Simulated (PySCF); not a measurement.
A species of formula C3H7BrSi has this rotational fingerprint, computed with PBE0-D3(BJ)/def2-SVP geometry optimisation, gas phase (PySCF):

```
Rotational constants : A = 4570, B = 1439, C = 1214 MHz
Dipole components    : |μa| = 1.94 D, |μb| = 0.51 D, |μc| = 0.00 D
Inertial defect      : -45.49 u·Å²
κ                    : -0.87
```

Question: Which structure is it? (One computed conformer of each.)
A. `[Br:1][SiH:2]1[CH2:3][CH2:4][CH2:5]1` with Br1–Si2–C3–C4 136°, Si2–C3–C4–C5 -23°, C3–C4–C5–Si2 23°, Br1–Si2–C5–C4 -136°
B. `[Br:1][SiH2:2][CH:3]1[CH2:4][CH2:5]1` with Br1–Si2–C3–C4 -36°

Answer: B. It is Br[SiH2]C1CC1, an asymmetric top, point group Cs. The candidates at the same level (rigid rotor, commonest isotopes):

| SMILES | A (MHz) | B (MHz) | C (MHz) | μa (D) | μb (D) | μc (D) | Δ (u·Å²) | point group | rotor |
| --- | --- | --- | --- | --- | --- | --- | --- | --- | --- |
| Br[SiH]1CCC1 | 7268 | 1189 | 1119 | 1.90 | 0.00 | 0.03 | -42.78 | Cs | near-prolate asymmetric top |
| Br[SiH2]C1CC1 | 4570 | 1439 | 1214 | 1.94 | 0.51 | 0.00 | -45.49 | Cs | asymmetric top |

`Br[SiH]1CCC1` has A 59 % too high. In the right answer the mirror of this Cs structure is the ab plane, so μc vanishes by symmetry. No structure here is proved a minimum.

Cost: of two timed runs behind this (PBE0-D3(BJ)/def2-SVP geometry optimisation; inputs of 12 atoms), the shorter took 35 s of wall time and the longer 2.6 min, on one thread of Arm Neoverse N1 or Arm Neoverse V1. The hosts were shared with other jobs.
